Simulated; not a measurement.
Reaction (formal hydrolysis of a Ti–Cl bond): `CC1=CC(C(F)(F)F)=[O+][Ti-]([OH])([Cl])([Cl])[O]1` + H₂O → `CC1=CC(C(F)(F)F)=[O+][Ti-]([OH])([OH])([Cl])[O]1` + HCl

Computed with an electronic-structure code on PBE0-D4/def2-TZVP structures; ΔE is electronic, products minus reactants. CCSD(T)/CBS is the MP2 limit (def2-TZVPP, def2-QZVPP) plus CCSD(T) − MP2 in def2-TZVPP, frozen cores. This one scheme is used for every species. For Ti outer-core shells are correlated without core-valence functions, which leaves a few kJ/mol of doubt a bond. Scalar relativity is left out up to krypton. One conformer a species, not always the lowest.

```csv
species,HF/CBS(def2) energy (Eh)
`CC1=CC(C(F)(F)F)=[O+][Ti-]([OH])([Cl])([Cl])[O]1`,-2483.22840
H₂O,-76.06721
`CC1=CC(C(F)(F)F)=[O+][Ti-]([OH])([OH])([Cl])[O]1`,-2099.17526
HCl,-460.11403
```

Task: Work out ΔE.

Result: ΔE = (-2099.17526) + (-460.11403) − (-2483.22840) − (-76.06721) = 0.00632 Eh = +0.17 eV. CCSD(T)/CBS gives +0.22 eV.

Largest T1 diagnostic among the species: 0.021, so the coupled-cluster value is less sure than usual.

The D4 term adds +0.04 eV with B3LYP and +0.02 eV with PBE0; it sums over pairs of atoms, weighted by their polarisabilities, and B3LYP, whose exchange is more repulsive, gets the larger term. At CCSD(T), def2-SVP lies −0.20 eV from the extrapolated value and def2-TZVPP −0.07 eV.

B3LYP here is the variant with VWN-RPA as its local correlation; programs differ in this.

Wall times of runs on species here (2 to 20 atoms): PBE0-D4/def2-TZVP vibrational analysis (2 runs), 0.8 to 1.5 s each on 2 threads; CCSD(T)/def2-TZVPP single point (4 runs), 0.25 s to 1.8 min each on 2 to 11 threads, plus one NVIDIA H100 GPU for 2 of the runs. The processor was AMD EPYC 7R13 (where recorded). Some hosts were shared with other jobs. The program was a development build.
